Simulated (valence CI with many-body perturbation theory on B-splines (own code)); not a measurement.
Basis-set convergence for Hs⁷⁶⁺

Calculated by configuration interaction combined with many-body perturbation theory (CI+MBPT): four valence electrons over a frozen Dirac-Fock core [Ar] 3d10, radial functions for each j: 9 s, 9 p, 8 d, 6 f, 3 g, 1 h, with the one-electron correlation potential Σ1 (screened to all orders), the two-electron term Σ2, the three-electron term Σ3, Breit, model QED; selected single and double excitations, second order for the rest, scaled by the run's own slope (own B-spline code, finite nucleus).

The last digits are not significant, and no measured levels were compared; by estimate large intervals hold to a few tenths of a per cent, small ones and those within an open d or f shell to about a per cent.

The reference run has the lowest level (4s^2 4p1/2^2) J=0 and an ionisation energy of 6842.32 eV. Its largest variational space holds 20000 state functions.

Levels are named by their leading jj configuration (3d3/2^4 stands for four electrons in 3d with j = 3/2), which in mixed levels can hold well under half, so a name can repeat and another be missing.

Changed runs:
A. basis 6 s, 6 p, 5 d, 3 f, 1 g
B. basis 5 s, 5 p, 4 d, 2 f

Excitation energies of the reference run in cm⁻¹, and shifts in cm⁻¹:

| Level | Reference | A | B |
| --- | --- | --- | --- |
| (4s^2 4p1/2 4p3/2) J=1 | 6146770 | -190 | -680 |
| (4s^2 4p1/2 4p3/2) J=2 | 6200810 | -66 | -209 |
| (4s 4p1/2^2 4p3/2) J=2 | 7749630 | -189 | -612 |
| (4s 4p1/2^2 4p3/2) J=1 | 7938640 | -78 | -91 |
| (4s^2 4p1/2 4d3/2) J=2 | 8396380 | -99 | +25 |
| (4s^2 4p1/2 4d3/2) J=1 | 8668540 | +212 | +1443 |
| (4s^2 4p1/2 4d5/2) J=2 | 9684800 | -71 | +263 |
| (4s^2 4p1/2 4d5/2) J=3 | 9703650 | +68 | +842 |
| (4s 4p1/2^2 4d3/2) J=1 | 10017000 | -157 | +28 |
| (4s 4p1/2^2 4d3/2) J=2 | 10075500 | -23 | +556 |
| (4s 4p1/2^2 4d5/2) J=3 | 11269500 | -143 | +78 |
| (4s 4p1/2^2 4d5/2) J=2 | 11381000 | +119 | +1165 |
| Ionisation energy (eV) | 6842.32 | -0.06 | -0.20 |

Cost: 3 timed runs behind this needed 19 to 38 s of wall time each, on one thread of Arm Neoverse V2. The hosts were shared with other jobs.
